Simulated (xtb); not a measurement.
xtb input (GFN1-xTB):

```bash
xtb mol.xyz --gfn 1 --sp --chrg -1 --uhf 0
```
mol.xyz:
```
5

C      0.55798013    -0.80249177     0.02841444
C     -0.70200109    -0.40341838     0.06593373
F     -1.74277738    -1.28535688     0.18411089
F     -1.29708299     0.83279059     0.00825950
Cl     1.66016877     0.66520926    -0.13514250
```

Output:

```
           -------------------------------------------------
          |                Calculation Setup                |
           -------------------------------------------------

           -------------------------------------------------
          |                 G F N 1 - x T B                 |
           -------------------------------------------------

        Reference                      10.1021/acs.jctc.7b00118
      * Hamiltonian:
        H0-scaling (s, p, d)           1.850000    2.250000    2.000000
        zeta-weighting                 0.000000
      * Dispersion:
        s8                             2.400000
        a1                             0.630000
        a2                             5.000000
        s9                             0.000000
      * Repulsion:
        kExp                           1.500000
        rExp                           1.000000
      * Coulomb:
        alpha                          2.000000
        third order                    atomic
        anisotropic                    false
      * Halogen bond correction:
        rad-scale                      1.300000
        damping                        0.440000

          ...................................................
          :                      SETUP                      :
          :.................................................:
          :  # basis functions                  26          :
          :  # atomic orbitals                  25          :
          :  # shells                           11          :
          :  # electrons                        30          :
          :  # halogen bonds                     0          :
          :  max. iterations                   250          :
          :  Hamiltonian                  GFN1-xTB          :
          :  restarted?                      false          :
          :  GBSA solvation                  false          :
          :  PC potential                    false          :
          :  electronic temp.          300.0000000     K    :
          :  accuracy                    1.0000000          :
          :  -> integral cutoff          0.2500000E+02      :
          :  -> integral neglect         0.1000000E-07      :
          :  -> SCF convergence          0.1000000E-05 Eh   :
          :  -> wf. convergence          0.2000000E-04 e    :
          :  Broyden damping             0.4000000          :
          :  net charge                         -1          :
          :  unpaired electrons                  0          :
          ...................................................

 iter      E             dE          RMSdq      gap      omega  full diag
   1    -18.8884037 -0.188884E+02  0.846E+00    4.57       0.0  T
   2    -18.9791888 -0.907850E-01  0.471E+00    4.48       1.0  T
   3    -18.9855967 -0.640797E-02  0.257E+00    4.83       1.0  T
   4    -18.9870647 -0.146797E-02  0.117E-01    4.69       1.0  T
   5    -18.9870999 -0.352268E-04  0.778E-02    4.72       1.0  T
   6    -18.9871176 -0.176515E-04  0.309E-03    4.71      14.5  T
   7    -18.9871176 -0.382589E-07  0.747E-04    4.71      59.9  T
   8    -18.9871176  0.224109E-09  0.794E-04    4.71      56.3  T
   9    -18.9871176 -0.194077E-08  0.141E-04    4.71     316.4  T
  10    -18.9871176 -0.105885E-09  0.217E-06    4.71   20561.9  T

   *** convergence criteria satisfied after 10 iterations ***

         #    Occupation            Energy/Eh            Energy/eV
      -------------------------------------------------------------
         1        2.0000           -0.6762057             -18.4005
       ...           ...                  ...                  ...
         9        2.0000           -0.3363833              -9.1535
        10        2.0000           -0.3232122              -8.7951
        11        2.0000           -0.3087484              -8.4015
        12        2.0000           -0.2855357              -7.7698
        13        2.0000           -0.2769409              -7.5359
        14        2.0000           -0.1949324              -5.3044
        15        2.0000           -0.1741892              -4.7399 (HOMO)
        16                         -0.0010241              -0.0279 (LUMO)
        17                          0.0056224               0.1530
        18                          0.1745050               4.7485
        19                          0.1900444               5.1714
        20                          0.1903905               5.1808
       ...                                ...                  ...
        25                          0.8315402              22.6274
      -------------------------------------------------------------
                  HL-Gap            0.1731651 Eh            4.7121 eV
             Fermi-level           -0.0876067 Eh           -2.3839 eV

 SCC (total)                   0 d,  0 h,  0 min,  0.008 sec
 SCC setup                      ...        0 min,  0.000 sec (  1.802%)
 Dispersion                     ...        0 min,  0.000 sec (  0.679%)
 classical contributions        ...        0 min,  0.000 sec (  0.886%)
 integral evaluation            ...        0 min,  0.002 sec ( 25.853%)
 iterations                     ...        0 min,  0.003 sec ( 33.260%)
 molecular gradient             ...        0 min,  0.003 sec ( 34.347%)
 printout                       ...        0 min,  0.000 sec (  2.942%)

         :::::::::::::::::::::::::::::::::::::::::::::::::::::
         ::                     SUMMARY                     ::
         :::::::::::::::::::::::::::::::::::::::::::::::::::::
         :: total energy             -18.921810305273 Eh    ::
         :: gradient norm              0.039484802489 Eh/a0 ::
         :: HOMO-LUMO gap              4.712061584075 eV    ::
         ::.................................................::
         :: SCC energy               -18.987117608543 Eh    ::
         :: -> electrostatic           0.141101963483 Eh    ::
         :: repulsion energy           0.066597061042 Eh    ::
         :: dispersion energy         -0.001289757773 Eh    ::
         :: halogen bond corr.         0.000000000000 Eh    ::
         :: add. restraining           0.000000000000 Eh    ::
         :: total charge              -1.000000000000 e     ::
         :::::::::::::::::::::::::::::::::::::::::::::::::::::

           -------------------------------------------------
          |                Property Printout                |
           -------------------------------------------------

    * Orbital Energies and Occupations

         #    Occupation            Energy/Eh            Energy/eV
      -------------------------------------------------------------
         1        2.0000           -0.6762057             -18.4005
       ...           ...                  ...                  ...
         3        2.0000           -0.6397690             -17.4090
         4        2.0000           -0.4403867             -11.9835
         5        2.0000           -0.4019123             -10.9366
         6        2.0000           -0.3875159             -10.5448
         7        2.0000           -0.3768317             -10.2541
         8        2.0000           -0.3447616              -9.3814
         9        2.0000           -0.3363833              -9.1535
        10        2.0000           -0.3232122              -8.7951
        11        2.0000           -0.3087484              -8.4015
        12        2.0000           -0.2855357              -7.7698
        13        2.0000           -0.2769409              -7.5359
        14        2.0000           -0.1949324              -5.3044
        15        2.0000           -0.1741892              -4.7399 (HOMO)
        16                         -0.0010241              -0.0279 (LUMO)
Note: The following floating-point exceptions are signalling: IEEE_DENORMAL
normal termination of xtb
        17                          0.0056224               0.1530
        18                          0.1745050               4.7485
        19                          0.1900444               5.1714
        20                          0.1903905               5.1808
        21                          0.2074274               5.6444
        22                          0.2108266               5.7369
        23                          0.2378913               6.4734
        24                          0.3876726              10.5491
        25                          0.8315402              22.6274
      -------------------------------------------------------------
                  HL-Gap            0.1731651 Eh            4.7121 eV
             Fermi-level           -0.0876067 Eh           -2.3839 eV

  Mulliken/CM5 charges         n(s)   n(p)   n(d)
     1C    -0.33002 -0.32753   1.408  2.922  0.000
     2C     0.38492  0.41962   1.027  2.588  0.000
     3F    -0.33303 -0.35205   1.848  5.485  0.000
     4F    -0.32983 -0.34888   1.851  5.479  0.000
     5Cl   -0.39203 -0.39116   1.965  5.417  0.010

Wiberg/Mayer (AO) data.
largest (>0.10) Wiberg bond orders for each atom

 ---------------------------------------------------------------------------
     #   Z sym  total        # sym  WBO       # sym  WBO       # sym  WBO
 ---------------------------------------------------------------------------
     1   6 C    2.954 --     2 C    1.934     5 Cl   0.853     4 F    0.103
     2   6 C    3.690 --     1 C    1.934     3 F    0.867     4 F    0.851
     3   9 F    0.986 --     2 C    0.867
     4   9 F    0.996 --     2 C    0.851     1 C    0.103
     5  17 Cl   0.918 --     1 C    0.853
 ---------------------------------------------------------------------------

Topologies differ in total number of bonds
Writing topology from bond orders to xtbtopo.mol

 dipole moment from electron density (au)
     X       Y       Z
  -0.5902   0.5681  -0.0099  total (Debye):    2.082

           -------------------------------------------------
          | TOTAL ENERGY              -18.921810305273 Eh   |
          | GRADIENT NORM               0.039484802489 Eh/α |
          | HOMO-LUMO GAP               4.712061584075 eV   |
           -------------------------------------------------

------------------------------------------------------------------------
------------------------------------------------------------------------
 total:
 SCF:
```

It need not be the lowest isomer of its formula. Whether it binds its extra electron was not tested at this geometry.
